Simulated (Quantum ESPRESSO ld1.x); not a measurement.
The run below uses ld1.x (Quantum ESPRESSO 7.5).

```
 &input
    atom='U',
    iswitch=1,
    rel=1,
    lsd=1,
    dft='PZ',
    config='[Xe] 4f14 5d8 6s0 6p0',
    verbosity='high',
    prefix='ld1',
    max_out_wfc=37,
    file_charge='ld1.rho',
 /
```

Command: `OMP_NUM_THREADS=1 ld1.x < ld1.in > ld1.out`

Standard output:

```
     Program LD1 v.7.5 starts

     --------------------------- All-electron run ----------------------------

     scalar relativistic calculation

     atomic number is 92.00
     dft =PZ   lsd =1 sic =0 latt =0  beta=0.20 tr2=1.0E-14
     Exchange-correlation= PZ
                           (   1   1   0   0   0   0   0)
     mesh =2141 r(mesh) =  99.30654 a.u. xmin = -8.00 dx = 0.00800
     1 Ry =  13.60569312 eV, c = 137.03599908

     n l     nl                  e(Ry)          e(Ha)          e(eV)
     1 0     1S 1( 1.00)   -8549.565362266   -4274.782681133-116322.7626540
     2 0     2S 1( 1.00)   -1616.359371286    -808.179685643 -21991.6895822
     2 1     2P 1( 3.00)   -1346.156361813    -673.078180906 -18315.3903544
     3 0     3S 1( 1.00)    -424.210012350    -212.105006175  -5771.6712477
     3 1     3P 1( 3.00)    -349.245880898    -174.622940449  -4751.7322800
     4 0     4S 1( 1.00)    -123.872553059     -61.936276530  -1685.3719433
     4 1     4P 1( 3.00)     -99.351971916     -49.675985958  -1351.7524411
     3 2     3D 1( 5.00)    -284.378793361    -142.189396681  -3869.1705932
     5 0     5S 1( 1.00)     -43.407237522     -21.703618761   -590.5855530
     5 1     5P 1( 3.00)     -35.542186286     -17.771093143   -483.5760795
     4 2     4D 1( 5.00)     -74.761447770     -37.380723885  -1017.1813158
     4 3     4F 1( 7.00)     -48.704744841     -24.352372420   -662.6618119
     5 2     5D 1( 5.00)     -27.116133837     -13.558066919   -368.9337957
     6 0     6S 1( 0.00)     -20.847347688     -10.423673844   -283.6426151
     6 1     6P 1( 0.00)     -17.927306104      -8.963653052   -243.9134254
     1 0     1S 2( 1.00)   -8549.563950704   -4274.781975352-116322.7434487
     2 0     2S 2( 1.00)   -1616.325976182    -808.162988091 -21991.2352187
     2 1     2P 2( 3.00)   -1346.126903988    -673.063451994 -18314.9895603
     3 0     3S 2( 1.00)    -424.191212778    -212.095606389  -5771.4154665
     3 1     3P 2( 3.00)    -349.226162038    -174.613081019  -4751.4639912
     4 0     4S 2( 1.00)    -123.839304423     -61.919652212  -1684.9195725
     4 1     4P 2( 3.00)     -99.318627460     -49.659313730  -1351.2987666
     3 2     3D 2( 5.00)    -284.351837863    -142.175918931  -3868.8038449
     5 0     5S 2( 1.00)     -43.269778960     -21.634889480   -588.7153340
     5 1     5P 2( 3.00)     -35.390158960     -17.695079480   -481.5076424
     4 2     4D 2( 5.00)     -74.722961602     -37.361480801  -1016.6576848
     4 3     4F 2( 7.00)     -48.663982768     -24.331991384   -662.1072157
     5 2     5D 2( 3.00)     -26.960821179     -13.480410590   -366.8206593
     6 0     6S 2( 0.00)     -20.751951255     -10.375975628   -282.3446805
     6 1     6P 2( 0.00)     -17.850966552      -8.925483276   -242.8747729

     final scf error:  5.6E-15 reached in  28 iterations

     Etot =  -55777.270680 Ry,  -27888.635340 Ha, -758888.428109 eV
     Total magnetization:    2.00 Bohr mag.

     Ekin =   65692.515171 Ry,   32846.257585 Ha,  893792.201890 eV
     Encl = -139661.885965 Ry,  -69830.942982 Ha,-1900196.761413 eV
     Eh   =   19086.062157 Ry,    9543.031078 Ha,  259679.104633 eV
     Exc  =    -893.962043 Ry,    -446.981021 Ha,  -12162.973219 eV

     normalization and overlap integrals

     s(1S/1S) =  1.000000  <r> =   0.0136  <r2> =    0.0003  r(max) =   0.0081
     s(1S/2S) = -0.054187
     s(1S/3S) = -0.023685
     s(1S/4S) = -0.012051
     s(1S/5S) = -0.006169
     s(1S/6S) = -0.003505
     s(2S/2S) =  1.000000  <r> =   0.0573  <r2> =    0.0039  r(max) =   0.0481
     s(2S/3S) = -0.015605
     s(2S/4S) = -0.007547
     s(2S/5S) = -0.003817
     s(2S/6S) = -0.002162
     s(2P/2P) =  1.000000  <r> =   0.0534  <r2> =    0.0035  r(max) =   0.0413
     s(2P/3P) = -0.011752
     s(2P/4P) = -0.005421
     s(2P/5P) = -0.002664
     s(2P/6P) = -0.001538
     s(3S/3S) =  1.000000  <r> =   0.1478  <r2> =    0.0250  r(max) =   0.1362
     s(3S/4S) = -0.005608
     s(3S/5S) = -0.002723
     s(3S/6S) = -0.001527
     s(3P/3P) =  1.000000  <r> =   0.1521  <r2> =    0.0269  r(max) =   0.1395
     s(3P/4P) = -0.004603
     s(3P/5P) = -0.002171
     s(3P/6P) = -0.001241
     s(4S/4S) =  1.000000  <r> =   0.3199  <r2> =    0.1154  r(max) =   0.3031
     s(4S/5S) = -0.001994
     s(4S/6S) = -0.001085
     s(4P/4P) =  1.000000  <r> =   0.3446  <r2> =    0.1348  r(max) =   0.3257
     s(4P/5P) = -0.001626
     s(4P/6P) = -0.000901
     s(3D/3D) =  1.000000  <r> =   0.1383  <r2> =    0.0224  r(max) =   0.1142
     s(3D/4D) = -0.003388
     s(3D/5D) = -0.001475
     s(5S/5S) =  1.000000  <r> =   0.6556  <r2> =    0.4793  r(max) =   0.6276
     s(5S/6S) = -0.000729
     s(5P/5P) =  1.000000  <r> =   0.7287  <r2> =    0.5936  r(max) =   0.6964
     s(5P/6P) = -0.000601
     s(4D/4D) =  1.000000  <r> =   0.3572  <r2> =    0.1467  r(max) =   0.3283
     s(4D/5D) = -0.001233
     s(4F/4F) =  1.000000  <r> =   0.3524  <r2> =    0.1451  r(max) =   0.2843
     s(5D/5D) =  1.000000  <r> =   0.8221  <r2> =    0.7600  r(max) =   0.7728
     s(6S/6S) =  1.000000  <r> =   1.2194  <r2> =    1.6467  r(max) =   1.2095
     s(6P/6P) =  1.000000  <r> =   1.3507  <r2> =    2.0248  r(max) =   1.3421
     s(1S/1S) =  1.000000  <r> =   0.0136  <r2> =    0.0003  r(max) =   0.0081
     s(1S/2S) = -0.054187
     s(1S/3S) = -0.023685
     s(1S/4S) = -0.012050
     s(1S/5S) = -0.006180
     s(1S/6S) = -0.003491
     s(2S/2S) =  1.000000  <r> =   0.0573  <r2> =    0.0039  r(max) =   0.0481
     s(2S/3S) = -0.015605
     s(2S/4S) = -0.007546
     s(2S/5S) = -0.003824
     s(2S/6S) = -0.002153
     s(2P/2P) =  1.000000  <r> =   0.0534  <r2> =    0.0035  r(max) =   0.0413
     s(2P/3P) = -0.011753
     s(2P/4P) = -0.005421
     s(2P/5P) = -0.002667
     s(2P/6P) = -0.001531
     s(3S/3S) =  1.000000  <r> =   0.1478  <r2> =    0.0250  r(max) =   0.1362
     s(3S/4S) = -0.005608
     s(3S/5S) = -0.002728
     s(3S/6S) = -0.001521
     s(3P/3P) =  1.000000  <r> =   0.1521  <r2> =    0.0269  r(max) =   0.1395
     s(3P/4P) = -0.004603
     s(3P/5P) = -0.002174
     s(3P/6P) = -0.001236
     s(4S/4S) =  1.000000  <r> =   0.3199  <r2> =    0.1154  r(max) =   0.3031
     s(4S/5S) = -0.001998
     s(4S/6S) = -0.001080
     s(4P/4P) =  1.000000  <r> =   0.3445  <r2> =    0.1347  r(max) =   0.3257
     s(4P/5P) = -0.001628
     s(4P/6P) = -0.000897
     s(3D/3D) =  1.000000  <r> =   0.1383  <r2> =    0.0224  r(max) =   0.1142
     s(3D/4D) = -0.003389
     s(3D/5D) = -0.001475
     s(5S/5S) =  1.000000  <r> =   0.6550  <r2> =    0.4786  r(max) =   0.6276
     s(5S/6S) = -0.000727
     s(5P/5P) =  1.000000  <r> =   0.7283  <r2> =    0.5932  r(max) =   0.6964
     s(5P/6P) = -0.000599
     s(4D/4D) =  1.000000  <r> =   0.3571  <r2> =    0.1466  r(max) =   0.3283
     s(4D/5D) = -0.001233
     s(4F/4F) =  1.000000  <r> =   0.3522  <r2> =    0.1449  r(max) =   0.2843
     s(5D/5D) =  1.000000  <r> =   0.8225  <r2> =    0.7609  r(max) =   0.7728
     s(6S/6S) =  1.000000  <r> =   1.2225  <r2> =    1.6548  r(max) =   1.2095
     s(6P/6P) =  1.000000  <r> =   1.3547  <r2> =    2.0365  r(max) =   1.3528

     ------------------------ End of All-electron run ------------------------
```

Run on one thread of a shared host, so times are rough (Intel(R) Xeon(R) Processor @ 2.60GHz): 0.88 s of CPU time, 0.92 s wall, 28 iterations on 2141 mesh points.
